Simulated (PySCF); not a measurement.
## AsAt and its ions

UHF-MP2; PySCF, scalar-relativistic core potentials, basis sets As cc-pVDZ-PP with ECP10, At cc-pVDZ-PP with ECP60. Neutral (UHF): triplet (π ↑↑), Re = 2.622 Å, ωe = 233 cm⁻¹, De = 1.55 eV.

AsAt⁺ (ROHF): doublet (π ↑), Re = 2.471 Å, ωe = 297 cm⁻¹. The energies at the minima are -592.76924 hartree for AsAt and -592.46383 for AsAt⁺.

Question: Work out the adiabatic ionisation energy, without and with harmonic zero-point energies (1 hartree = 27.2114 eV, 1 eV = 8065.5 cm⁻¹), and the change of the bond length.

Answer: At MP2: 0.30541 hartree = 8.311 eV between the minima; the zero-point term (297.0 − 233.0)/2 cm⁻¹ = +0.004 eV makes it 8.315 eV. Re changes by -15.1 pm against the neutral. The electron leaves a π orbital, and the shorter bond of the ion fits an antibonding orbital, or a change in how ionic the bond is.

Correlated steps freeze 8 core orbitals. UHF and ROHF references stand side by side, which adds small steps between rows. Correlated levels converge slowly with the basis: in double zeta they bind strong bonds too weakly, by up to about 1 eV, and carry superposition errors of some tenths. These are scalar-relativistic numbers at best; spin–orbit coupling would shift them, the dissociation energy most. States were picked by a PBE0 search and need not be the measured ground states.

Neutral and ion stand on different kinds of reference determinant, which adds to the error of the difference.
